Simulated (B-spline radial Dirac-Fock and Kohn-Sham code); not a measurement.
## Two-hole binding energies of Ra⁶⁺

System: the Ra⁶⁺ ion in the configuration 1s2 2s2 2p6 3s2 3p6 3d10 4s2 4p6 4d10 4f14 5s2 5p6 5d10 6s2 6p2.

Model: multi-electron Dirac-Fock with separately optimised hole states, Breit and Lamb-shift corrections added in first order. Program: an atomic code on a B-spline grid. U is the two-hole binding energy less the two single-hole energies, the effective repulsion of the holes after relaxation. Each two-hole energy is an average over J within one jj subconfiguration.

```
          holes  E(a) (eV)  E(b) (eV)  E(ab) (eV)  U (eV)
           1s⁻²   103987.0   103987.0    209843.0  1869.0
   1s⁻¹ 2p3/2⁻¹   103987.0    15521.7    119936.2   427.4
   1s⁻¹ 3p3/2⁻¹   103987.0     3868.5           ?       ?
   2s⁻¹ 2p1/2⁻¹    19315.9    18561.3     38166.9   289.8
2p1/2⁻¹ 2p3/2⁻¹    18561.3    15521.7     34401.8   318.8
   2s⁻¹ 3p1/2⁻¹    19315.9     4566.8     24015.6   132.8
   2s⁻¹ 3p3/2⁻¹    19315.9     3868.5     23302.2   117.8
   2p3/2⁻¹ 3s⁻¹    15521.7     4906.3     20550.3   122.3
2p3/2⁻¹ 3d3/2⁻¹    15521.7     3327.3     18984.4   135.4
        3p1/2⁻²     4566.8     4566.8      9235.8   102.1
        3d5/2⁻²     3184.6     3184.6      6467.3    98.0
4d3/2⁻¹ 4d5/2⁻¹      717.8      684.5      1443.4    41.1
        4f5/2⁻²      363.4      363.4       767.7    40.9
        5p3/2⁻²      234.8      234.8       492.7    23.0
```

Q: Give the missing two-hole energy and U.

A: E(ab) = 107997.6 eV and U = 142.2 eV.

Run: 47 s of CPU time on 1 thread of Neoverse-V2 (shared host), peak memory 0.61 GiB.

Values without a named source are computed, but for edge energies of neutral atoms, which are taken from tables.
